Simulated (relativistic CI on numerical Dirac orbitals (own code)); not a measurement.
Line list: Electric-dipole lines, No⁷⁵⁺

Computed by Dirac-Coulomb-Breit CI, separate exchange-only KLI orbitals for each configuration, model QED, unscaled Slater integrals (own radial code, finite nucleus).

Configuration list (outside the closed core [Ne]): 3s²3p⁶3d⁹, 3s²3p⁵3d¹⁰, 3s3p⁶3d¹⁰, 3s²3p⁶3d⁸4s, 3s²3p⁶3d⁸4p, 3s²3p⁴3d¹⁰4s, 3s²3p⁶3d⁸4d, 3s²3p⁵3d⁹4s, 3s²3p⁶3d⁸4f, 3s²3p⁴3d¹⁰4p, 3s²3p⁶3d⁷4s², 3s²3p⁵3d⁹4p, 3s²3p⁴3d¹⁰4d, 3s3p⁵3d¹⁰4s, 3s²3p⁶3d⁷4s4p, 3s²3p⁵3d⁹4d. Levels of other configurations are missing.

| λ vac (nm) | Lower | Upper | A (s⁻¹) | E lower (10³ cm⁻¹) | E upper (10³ cm⁻¹) |
| --- | --- | --- | --- | --- | --- |
| 0.25547 | 3s²3p⁶3d⁹ ²D5/2 [1] | 3s²3p⁶3d⁸4f ²F°7/2 [171] | 6.08e+14 | 0.0 | 39143.0 |
| 0.25620 | 3s²3p⁶3d⁹ ²D5/2 [1] | 3s²3p⁶3d⁸4f ²F°7/2 [163] | 6.95e+14 | 0.0 | 39031.3 |
| 0.25622 | 3s²3p⁶3d⁹ ²D5/2 [1] | 3s²3p⁶3d⁸4f ²D°5/2 [162] | 1.10e+15 | 0.0 | 39028.6 |
| 0.25721 | 3s²3p⁶3d⁹ ²D5/2 [1] | 3s²3p⁶3d⁸4f ²D°3/2 [154] | 3.10e+14 | 0.0 | 38878.0 |
| 0.25735 | 3s²3p⁶3d⁹ ²D5/2 [1] | 3s²3p⁶3d⁸4f ²P°3/2 [153] | 4.05e+14 | 0.0 | 38857.5 |
| 0.28673 | 3s²3p⁶3d⁹ ²D3/2 [2] | 3s²3p⁵3d⁹4s ²F°5/2 [104] | 1.08e+14 | 2485.8 | 37362.0 |
| 0.28904 | 3s²3p⁶3d⁹ ²D5/2 [1] | 3s²3p⁵3d⁹4s ²F°7/2 [48] | 1.04e+14 | 0.0 | 34597.2 |
| 0.56082 | 3s²3p⁶3d⁹ ²D3/2 [2] | 3s²3p⁵3d¹⁰ ²P°1/2 [4] | 8.66e+13 | 2485.8 | 20317.0 |
| 0.61090 | 3s²3p⁵3d¹⁰ ²P°3/2 [3] | 3s3p⁶3d¹⁰ ²S1/2 [5] | 9.45e+13 | 7286.6 | 23655.7 |
| 1.3451 | 3s²3p⁶3d⁸4p ⁴D°7/2 [11] | 3s²3p⁵3d⁹4p ⁴P5/2 [81] | 1.38e+13 | 28878.6 | 36312.9 |
| 1.3500 | 3s²3p⁶3d⁸4p ²G°9/2 [12] | 3s²3p⁵3d⁹4p ²F7/2 [78] | 9.86e+12 | 28894.1 | 36301.7 |
| 1.3501 | 3s²3p⁶3d⁸4s ²F7/2 [7] | 3s²3p⁵3d⁹4s ²D°5/2 [52] | 1.13e+13 | 27528.7 | 34935.4 |
| 1.3524 | 3s²3p⁶3d⁸4s ⁴F9/2 [6] | 3s²3p⁵3d⁹4s ⁴D°7/2 [51] | 9.33e+12 | 27487.5 | 34882.0 |
| 1.3724 | 3s²3p⁶3d⁹ ²D5/2 [1] | 3s²3p⁵3d¹⁰ ²P°3/2 [3] | 6.10e+12 | 0.0 | 7286.6 |
| 1.5001 | 3s²3p⁶3d⁸4p ²F°5/2 [14] | 3s²3p⁶3d⁸4d ²G7/2 [62] | 1.00e+13 | 29007.3 | 35673.7 |
| 1.5038 | 3s²3p⁶3d⁸4p ²G°9/2 [12] | 3s²3p⁶3d⁸4d ²G9/2 [58] | 4.90e+12 | 28894.1 | 35543.9 |
| 1.5052 | 3s²3p⁶3d⁸4p ⁴G°7/2 [24] | 3s²3p⁶3d⁸4d ⁴H9/2 [108] | 1.08e+13 | 31358.5 | 38002.2 |
| 1.5076 | 3s²3p⁶3d⁸4p ²G°9/2 [12] | 3s²3p⁶3d⁸4d ²H11/2 [57] | 1.08e+13 | 28894.1 | 35527.2 |
| 1.5114 | 3s²3p⁶3d⁸4p ²H°9/2 [28] | 3s²3p⁶3d⁸4d ²I11/2 [114] | 1.07e+13 | 31520.2 | 38136.6 |
| 1.6137 | 3s²3p⁶3d⁸4s ²G9/2 [20] | 3s²3p⁶3d⁸4p ²G°9/2 [83] | 5.71e+12 | 30139.5 | 36336.4 |
| 1.6219 | 3s²3p⁶3d⁸4s ²D5/2 [8] | 3s²3p⁶3d⁸4p ²F°7/2 [41] | 7.94e+12 | 27613.8 | 33779.3 |
| 1.6222 | 3s²3p⁶3d⁸4s ⁴F9/2 [6] | 3s²3p⁶3d⁸4p ⁴F°9/2 [37] | 4.93e+12 | 27487.5 | 33652.0 |
| 1.6303 | 3s²3p⁶3d⁸4s ⁴F7/2 [16] | 3s²3p⁶3d⁸4p ⁴G°9/2 [67] | 9.16e+12 | 29971.5 | 36105.2 |
| 1.6304 | 3s²3p⁶3d⁸4s ⁴P5/2 [18] | 3s²3p⁶3d⁸4p ⁴D°7/2 [73] | 7.68e+12 | 30093.6 | 36227.2 |
| 1.6316 | 3s²3p⁶3d⁸4s ⁴F9/2 [6] | 3s²3p⁶3d⁸4p ⁴G°11/2 [35] | 9.10e+12 | 27487.5 | 33616.5 |
| 1.6328 | 3s²3p⁶3d⁸4s ²F7/2 [7] | 3s²3p⁶3d⁸4p ²F°7/2 [38] | 5.37e+12 | 27528.7 | 33653.0 |
| 1.6331 | 3s²3p⁶3d⁸4s ²F7/2 [7] | 3s²3p⁶3d⁸4p ⁴F°9/2 [37] | 3.60e+12 | 27528.7 | 33652.0 |
| 1.6341 | 3s²3p⁶3d⁸4s ²F7/2 [7] | 3s²3p⁶3d⁸4p ²D°5/2 [36] | 7.13e+12 | 27528.7 | 33648.3 |
| 1.6364 | 3s²3p⁶3d⁸4s ²G9/2 [20] | 3s²3p⁶3d⁸4p ²H°11/2 [75] | 9.06e+12 | 30139.5 | 36250.5 |
| 1.6377 | 3s²3p⁵3d⁹4s ⁴F°9/2 [47] | 3s²3p⁵3d⁹4p ⁴G11/2 [182] | 9.23e+12 | 34537.8 | 40643.9 |

Terms are leading LS components. Brackets give the number of a level in order of energy, since labels repeat. The list gives strong lines, with weight on those to low levels, without lines whose two gauges differ by over a factor of 2.5, among the lowest 200 of 694 levels, so that lines to higher ones, which can be the strongest, are missing. Levels whose partners in the same complex of configurations lie outside the list can be far off, and so can their lines. Rates are taken at the computed energies, electric ones in the length gauge.

At this charge energies of transitions that change n are usually good to better than 1 %, and those within a shell (Δn = 0) to a few per cent.

(1) From the table, what is the radiative lifetime of 3s²3p⁶3d⁸4p ⁴F°9/2?

Results:

(1) The listed rates from this level add up to about 8.52e+12 s⁻¹, 100 % of its decay; with all channels τ = 1.17e-13 s.

LS names give the leading component of a level, which can be under half, so a name can repeat, a term be missing and a line seem to break the LS rules.

The calculation behind this took 0.8 s (wall time) on one thread (processor not recorded).
